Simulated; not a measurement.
Reactions of C$_{4}$H$_{5}$F$_{3}$, SMILES `CC=C(F)C(F)F`.

Isolated molecules relaxed with PBE0-D4/def2-TZVP; ΔE leaves out vibrations. CCSD(T)/CBS adds triple-zeta CCSD(T) − MP2 to the extrapolated MP2 energy (def2 sets, frozen cores). This one scheme is used for every species. Double bonds are as drawn, so ΔE can hold a change between cis and trans. Triplets are unrestricted, without spin–orbit coupling. For Se outer-core shells are correlated without core-valence functions, which leaves a few kJ/mol of doubt a bond. Scalar relativity is left out up to krypton. One conformer a species, not always the lowest.

Question: Order these by ΔE at CCSD(T)/CBS, lowest first. (Best estimate.)
A. `C/C=C(\F)C(F)F` → `C=C(F)C(F)F` + `[CH2]` (triplet)
B. `C/C=C(\F)C(F)F` → `FC1[C@@H](F)C[C@@H]1F`
C. `C/C=C(\F)C(F)F` + H₂ → `C=C(F)C(F)F` + CH₄
D. `C/C=C(\F)C(F)F` + H₂ → `C/C=C/C(F)F` + H–F
E. `C/C=C(\F)C(F)F` + `C[Se][SiH2]O` → `CO[SiH2][Se]C` + `C=C(F)C(F)F`
F. `C/C=C(\F)C(F)F` + NH₃ → `C/C=C(\N)F` + difluoromethane

Answer: D (-104.4 kJ/mol), C (-55.5 kJ/mol), F (+19.2 kJ/mol), B (+47.5 kJ/mol), E (+62.7 kJ/mol), A (+447.6 kJ/mol).

Largest T1 diagnostic: 0.012, for `C=C(F)C(F)F`.

Wall times of runs on species here: PBE0-D4/def2-TZVP relaxation (13 runs), 0.15 to 65 s each. They ran on 2 to 4 threads of various AMD EPYC, Arm Neoverse and Intel Xeon processors (where recorded), plus one NVIDIA H100 GPU for one of the runs. Some shared hosts and GPUs; development build.
